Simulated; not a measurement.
Cost and result for the atomization energy of CH$_{5}$NSiTe, SMILES `N=C([SiH3])[TeH]` (9 atoms, 8 bonds).

| atom | x (Å) | y (Å) | z (Å) |
| --- | --- | --- | --- |
| N1 | 1.729 | -0.896 | 0.437 |
| C2 | 0.852 | -0.100 | -0.004 |
| Si3 | -1.021 | -0.232 | 0.231 |
| Te4 | 1.571 | 1.561 | -1.129 |
| H5 | 1.311 | -1.665 | 0.965 |
| H6 | -1.683 | -0.336 | -1.094 |
| H7 | -1.521 | 0.973 | 0.938 |
| H8 | -1.278 | -1.455 | 1.039 |
| H9 | 0.040 | 2.150 | -1.384 |

The species carries charge 0 and has multiplicity 1. Correlated methods include outer-core shells of Te, which these sets cover unevenly. Te takes the def2 core potential. Geometry: relaxed with PBE0-D4/def2-TZVP. It is one conformer, not always the lowest. Program: an electronic-structure code. All runs use 4 threads of an Arm Neoverse V1 on a shared host. Times are those of one run each, without the atoms' runs, and a repeat can differ threefold. Electronic energies, without spin–orbit coupling; frozen cores. CCSD(T)/CBS adds CCSD(T) − MP2 in def2-TZVPP to the MP2 limit, and its time is that of the two runs behind it. T1 = 0.013. With those shells the extrapolation isn't a true limit. B3LYP takes the VWN-RPA correlation (the form of Gaussian; ORCA's B3LYP/G).

CCSD(T)/CBS is a level of theory with its own doubt, some kJ/mol a heavy atom from the limit and from the frozen cores, so smaller differences don't rank the functionals.

```csv
level,functions,wall time
PBE-D4/def2-TZVPP (with forces),224,2.3 s
PBE0-D4/def2-TZVPP,224,2.8 s
B3LYP-D4/def2-TZVPP (with forces),224,4.1 s
r2SCAN-D4/def2-TZVPP (with forces),224,4.3 s
B2PLYP/def2-TZVPP,224,5.5 s
ωB97X-V/def2-TZVPP,224,7.5 s
ωB97M-V/def2-TZVPP (with forces),224,11 s
MP2/def2-QZVPP,416,21 s
CCSD(T)/def2-TZVPP,224,2.1 min
CCSD(T)/CBS(def2),–,2.5 min
```

(1) What atomization energy does each give, and how far from CCSD(T)/CBS? (Estimate.)

Answers

(1) The calculation gave: 
| level | atomization (kcal/mol) | difference from CCSD(T)/CBS | per bond |
| --- | --- | --- | --- |
| PBE-D4/def2-TZVPP (with forces) | 689.9 | 13.6 | 1.7 |
| PBE0-D4/def2-TZVPP | 671.8 | -4.5 | -0.6 |
| B3LYP-D4/def2-TZVPP (with forces) | 677.2 | 0.9 | 0.1 |
| r2SCAN-D4/def2-TZVPP (with forces) | 672.0 | -4.3 | -0.5 |
| B2PLYP/def2-TZVPP | 664.8 | -11.5 | -1.4 |
| ωB97X-V/def2-TZVPP | 677.1 | 0.8 | 0.1 |
| ωB97M-V/def2-TZVPP (with forces) | 672.6 | -3.7 | -0.5 |
| MP2/def2-QZVPP | 671.6 | -4.7 | -0.6 |
| CCSD(T)/def2-TZVPP | 652.4 | -23.9 | -3.0 |
| CCSD(T)/CBS(def2) | 676.3 | 0.0 | 0.0 |

In def2-TZVPP, CCSD(T) changes the Hartree–Fock value by +202.5 kcal/mol (the triples alone add +14.2 kcal/mol) and MP2 changes it by +207.4 kcal/mol; breaking electron pairs costs correlation energy, which Hartree–Fock lacks. The D4 term adds +9.2 kcal/mol with B3LYP and +4.8 kcal/mol with PBE0; it sums over pairs of atoms, weighted by their polarisabilities, and B3LYP, whose exchange is more repulsive, gets the larger term. From PBE to PBE0 (25 % exact exchange), in def2-TZVPP and without D4, the atomization energy moves by −17.2 kcal/mol: exact exchange takes away binding that semilocal exchange gives to molecules.

Spin–orbit coupling would lower the free Te atoms strongly, and the atomization energy with them, by more than many differences here.
